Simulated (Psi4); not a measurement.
ClO, charge +1, triplet, geometry from GFN2-xTB (a state made from the parent by changing its charge; the spin is typed, not shown lowest).

The Psi4 input:
```
memory 2 GB

molecule {
1 3
Cl   -0.00000000   -0.00000000   -0.46314092
O     0.00000000    0.00000000    0.98417445
}

set {
  basis aug-cc-pvtz
  reference uks
}

energy('pbe0')
print_variables()
```

### Question
Give the nuclear repulsion energy at the level PBE0/aug-cc-pVTZ (Psi4).

### Answer
49.7252 Eh

### Question
What total energy does PBE0/aug-cc-pVTZ give?

### Answer
-534.727708 Ha

### Question
What is the computed <S^2> (PBE0/aug-cc-pVTZ)?

### Answer
2.012

### Question
Predict the number of basis functions from PBE0/aug-cc-pVTZ.

### Answer
96

These values belong to the state on which the SCF converged, which isn't shown to be the lowest.
